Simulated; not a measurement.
Values are calculated unless marked as measured or tabulated.
The holmium ion Ho3+, configuration [Xe] 4f10 (the NIST ground configuration). Code: a radial shooting solver on a logarithmic mesh with Libxc functionals. Model: Dirac Kohn-Sham, PBEsol, spin-unpolarised, spherical densities, point nucleus; open shells fill j = l - 1/2 first.

Radial electron density D(r) = 4 pi r^2 rho(r):

```
   r/bohr * D(r) (the largest magnitude, 120, reaches the edge; | marks zero)
 0.001503 |   *
 0.001722 |    *
 0.001989 |      *
 0.002279 |       *
 0.002611 |         *
 0.003015 |           *
 0.003454 |              *
 0.003989 |                *
  0.00457 |                   *
 0.005236 |                       *
 0.006047 |                          *
 0.006928 |                              *
 0.007938 |                                 *
 0.009167 |                                     *
   0.0105 |                                       *
  0.01213 |                                         *
   0.0139 |                                          *
  0.01592 |                                         *
  0.01839 |                                        *
  0.02106 |                                       *
  0.02433 |                                     *
  0.02787 |                                     *
  0.03193 |                                     *
  0.03688 |                                        *
  0.04225 |                                            *
  0.04841 |                                                 *
   0.0559 |                                                     *
  0.06405 |                                                      *
  0.07397 |                                                    *
  0.08474 |                                                *
  0.09709 |                                            *
   0.1121 |                                         *
   0.1285 |                                          *
   0.1472 |                                             *
     0.17 |                                                *
   0.1947 |                                               *
   0.2249 |                                         *
   0.2577 |                                *
   0.2952 |                        *
   0.3409 |                     *
   0.3906 |                      *
   0.4511 |                         *
   0.5168 |                         *
   0.5921 |                      *
   0.6838 |                *
   0.7834 |           *
   0.8975 |        *
    1.036 |      *
    1.188 |     *
    1.371 |    *
    1.571 |  *
      1.8 | *
    2.079 |*
    2.382 |*
    2.729 *
    3.151 *
    3.611 *
     4.17 *
    4.777 *
```

D(r) has 4 maxima, at r = 0.0143, 0.0640, 0.178, 0.485 bohr, and minima at 0.0279, 0.117, 0.346 bohr, inside which lie 2.02, 11.19, 29.58 electrons.

Run time: the run behind this took 0.16 s of wall time on one thread (processor not recorded).
